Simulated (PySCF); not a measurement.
Identify the unknown among the candidates.

All candidates are C2H5FO2Si.

- Rotational structure: rotational constants A, B, C: 5.321, 1.765, 1.433 GHz [GFN2-xTB]
- 13C NMR: chemical shifts (computed TMS as zero) by class: 241.6 (1 C), 53.7 (1 C) ppm [GIAO PBE0/pcSseg-1]
- 1H NMR: chemical shifts (computed TMS as zero) by class: 11.66 (1 H), 4.39 (1 H), 4.18 (3 H) ppm [GIAO PBE0/pcSseg-1]
- Triplet: lowest triplet excitation (Tamm–Dancoff): 2.44 eV [TDA B3LYP/def2-SVPD]
- NMR, other nuclei: isotropic shieldings of nuclei other than C and H, by class: -618 (1 O), 298 (1 O), 339 (1 F), 409 (1 Si) ppm [GIAO PBE0/pcSseg-1]
- UV, first state: lowest singlet excitation: 3.14 eV (395 nm, f = 0.001) [TDDFT B3LYP/def2-SVPD]

The electronic properties come from PySCF, for the isolated species, density fitting. Levels stand in brackets. One conformer (not necessarily the lowest) at the GFN2-xTB geometry, without solvent, vibrations or thermal averaging. Each NMR value is the plain mean over a class of atoms that symmetry, rotation or inversion makes alike.

Problem. Which candidate is it?
A. `O[SiH2]O/C=C/F`
B. `O=CO[SiH2]CF`
C. `CC(=O)O[SiH2]F`
D. `O=C(O)C[SiH2]F`
E. `CO[Si@@H](F)C=O`

Solution. E. It is `CO[Si@@H](F)C=O`. Numbering: `[CH3:1][O:2][Si@@H:3]([F:4])[CH:5]=[O:6]`. Its formula, C2H5FO2Si, gives 1 degree of unsaturation: 0 rings and 1 π bond in the structure found. 2 carbons fall into 2 classes; from least to most shielded: carbonyl carbon [C5] (241.6 ppm), methoxy carbon [C1] (53.7 ppm). Hydrogen classes from least to most shielded: 1 H on a carbonyl carbon, C5 (11.66 ppm), 1 H on a fluorine-bound silicon, Si3 (4.39 ppm), 3 H on a methoxy carbon, C1 (4.18 ppm). The other shieldings belong to: -618 ppm, carbonyl oxygen [O6]; 298 ppm, silyl ether oxygen [O2]; 339 ppm, silicon-bound fluorine [F4]; 409 ppm, fluorine-bound silicon [Si3]. S1 is mainly HOMO→LUMO (weight 0.99); the largest Löwdin shares of the orbital it empties are 0.53 on the carbonyl oxygen, 0.20 on the carbonyl carbon, 0.10 on the formyl hydrogen and 0.10 on the fluorine-bound silicon, of the orbital it fills 0.40 on the carbonyl carbon, 0.34 on the carbonyl oxygen, 0.11 on the fluorine-bound silicon and 0.05 on the formyl hydrogen. The optimised geometry has point group C1 and is an asymmetric top.

The others, at the same levels:
- `CC(=O)O[SiH2]F` fails: its computed 13C shifts are 175.9 (1 C), 24.0 (1 C) ppm, 1H shifts are 5.24 (2 H), 2.18 (3 H) ppm and rotational constant A is 7.267 GHz (against 5.321 GHz).
- `O[SiH2]O/C=C/F` fails: its computed 13C shifts are 154.3 (1 C), 138.2 (1 C) ppm, 1H shifts are 7.45 (1 H), 7.34 (1 H), 4.72 (2 H), 2.20 (1 H) ppm and rotational constant A is 10.342 GHz (against 5.321 GHz).
- `O=CO[SiH2]CF` fails: its computed 13C shifts are 164.8 (1 C), 76.8 (1 C) ppm, 1H shifts are 8.00 (1 H), 5.21 (2 H), 5.19 (2 H) ppm and lowest singlet excitation is 5.82 eV (213 nm, f = 0.001) (against 3.14 eV).
- `O=C(O)C[SiH2]F` fails: its computed 13C shifts are 173.4 (1 C), 27.1 (1 C) ppm, 1H shifts are 5.91 (1 H), 5.35 (2 H), 2.55 (2 H) ppm and lowest singlet excitation is 5.72 eV (217 nm, f = 0.003) (against 3.14 eV).

Each candidate is one conformer, not necessarily the lowest. Dipoles, sizes and rotational constants follow the conformer. The torsions of the flexible species, by atom-mapped SMILES:
- `[CH3:1][O:2][Si@@H:3]([F:4])[CH:5]=[O:6]`: C1–O2–Si3–F4 57°, O2–Si3–C5–O6 157°
- `[CH3:1][C:2](=[O:3])[O:4][SiH2:5][F:6]`: C1–C2–O4–Si5 180°, C2–O4–Si5–F6 180°
- `[OH:1][SiH2:2][O:3]/[CH:4]=[CH:5]/[F:6]`: O1–Si2–O3–C4 60°, Si2–O3–C4–C5 -179°, H–O1–Si2–O3 57°
- `[O:1]=[CH:2][O:3][SiH2:4][CH2:5][F:6]`: O1–C2–O3–Si4 0°, C2–O3–Si4–C5 180°, O3–Si4–C5–F6 180°
- `[O:1]=[C:2]([OH:3])[CH2:4][SiH2:5][F:6]`: O1–C2–C4–Si5 90°, C2–C4–Si5–F6 179°, H–O3–C2–O1 1°

Wall times with 11 atoms in the input: PBE0/pcSseg-1 NMR shielding (5 runs), 11 to 21 s each; TDDFT PBE0/def2-SVPD (2 runs), 16 to 29 s each; TDDFT B3LYP/def2-SVPD (3 runs), 33 to 35 s each. They ran on one thread of Arm Neoverse N1 or Arm Neoverse V1 (where recorded). This isn't a like-for-like benchmark. Some hosts were shared with other jobs, which can slow a run.
